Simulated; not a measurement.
Calculated with an electronic-structure code (gas phase, PBE0-D4/def2-TZVP geometries, no zero-point term in ΔE). CCSD(T)/CBS is the MP2 limit (def2-TZVPP, def2-QZVPP) plus CCSD(T) − MP2 in def2-TZVPP, frozen cores. This one scheme is used for every species. Functionals use def2-TZVPP. B3LYP here is the variant with VWN-RPA as its local correlation; programs differ in this. HSE06 is defined as in plane-wave codes. For Ge outer-core shells are correlated without core-valence functions, which leaves a few kJ/mol of doubt a bond. Scalar relativity is left out up to krypton. Each species was taken in one conformer, which may not be the lowest.

Consider the hydrogenolysis of a Ge–O bond: `FC(F)(F)[O][GeH3]` + H₂ → GeH₄ + `OC(F)(F)F`.

| level | ΔE (kJ/mol) | difference from CCSD(T)/CBS |
| --- | --- | --- |
| LDA (SPW92) | -0.2 | -13.4 |
| PBE-D4 | 7.9 | -5.3 |
| revPBE-D4 | 12.9 | -0.3 |
| BLYP-D4 | 18.7 | 5.5 |
| r2SCAN-D4 | 13.3 | 0.1 |
| B97M-V | 7.5 | -5.7 |
| B3LYP-D4 | 14.4 | 1.2 |
| r2SCANh-D4 | 11.4 | -1.8 |
| r2SCAN0-D4 | 8.9 | -4.3 |
| HSE06-D4 | 4.2 | -9.0 |
| BHLYP-D4 | 13.0 | -0.2 |
| CAM-B3LYP-D4 | 12.1 | -1.1 |
| ωB97X-V | 13.9 | 0.7 |
| B2PLYP | 11.6 | -1.6 |
| PBE-QIDH | 7.3 | -5.9 |
| PBE | 2.4 | -10.8 |
| revPBE | 0.8 | -12.4 |
| BLYP | 7.4 | -5.8 |
| r2SCAN | 11.8 | -1.4 |
| PBE0 | -0.4 | -13.6 |
| r2SCANh | 9.8 | -3.4 |
| r2SCAN0 | 7.1 | -6.1 |
| HSE06 | -0.4 | -13.6 |
| BHLYP | 5.3 | -7.9 |
| CAM-B3LYP | 6.9 | -6.3 |
| RPA@PBE/def2-TZVPP | 14.9 | 1.7 |
| HF/def2-SVP | -5.7 | -18.9 |
| MP2/def2-SVP | 9.4 | -3.8 |
| CCSD/def2-SVP | 0.8 | -12.4 |
| CCSD(T)/def2-SVP | 3.3 | -9.9 |
| HF/def2-TZVPP | 3.4 | -9.8 |
| MP2/def2-TZVPP | 19.2 | 6.0 |
| SCS-MP2/def2-TZVPP | 18.2 | 5.0 |
| CCSD/def2-TZVPP | 9.4 | -3.8 |
| HF/def2-QZVPP | 4.1 | -9.1 |
| MP2/def2-QZVPP | 19.7 | 6.5 |
| SCS-MP2/def2-QZVPP | 18.7 | 5.5 |
| HF/CBS(def2) | 4.2 | -9.0 |
| MP2/CBS(def2) | 19.6 | 6.4 |
| CCSD/CBS(def2) | 9.8 | -3.4 |
| CCSD(T)/CBS | 13.2 | 0 |

Task: What do rigid-rotor, harmonic-oscillator terms from PBE0-D4/def2-TZVP frequencies (298.15 K, 1 bar) make of the CCSD(T)/CBS value? (An estimate is asked.)

Result: Computed: ΔZPE = +16.0 kJ/mol, ΔH = +24.7 kJ/mol, ΔS = 15 J/(mol·K), ΔG = +20.1 kJ/mol. Modes under 50 cm⁻¹ make the entropy rough.

Largest T1 diagnostic among the species: 0.012.

Leaving LDA and LC-ωPBE aside and taking each functional with its dispersion term where it has one, the values spread over 14.5 kJ/mol, from HSE06-D4 to BLYP-D4. In def2-TZVPP, CCSD(T) changes the Hartree–Fock value by +9.5 kJ/mol (the triples alone add +3.4 kJ/mol) and MP2 changes it by +15.9 kJ/mol.

CCSD(T)/CBS has its own doubt, a few kJ/mol and more with outer-core shells, so smaller differences from it don't rank the levels.

Wall-clock times of runs on species here (2 to 9 atoms): revPBE-D4/def2-TZVPP single point (4 runs), 0.1 to 2.3 s each on 2 to 4 threads; CAM-B3LYP-D4/def2-TZVPP single point (4 runs), 0.1 to 4.2 s each on 2 to 4 threads; B3LYP-D4/def2-TZVPP single point (4 runs), 0.1 to 5.5 s each on 2 to 4 threads; LC-wPBE/def2-TZVPP single point, 2.8 s on 4 threads; PBE0-D4/def2-TZVP relaxation (4 runs), 0.15 to 54 s each on 2 to 4 threads; PBE0-D4/def2-TZVP vibrational analysis (4 runs), 0.15 s to 3.1 min each on 2 to 4 threads. The processor was Arm Neoverse V1 (where recorded). Some hosts were shared with other jobs. The program was a development build.
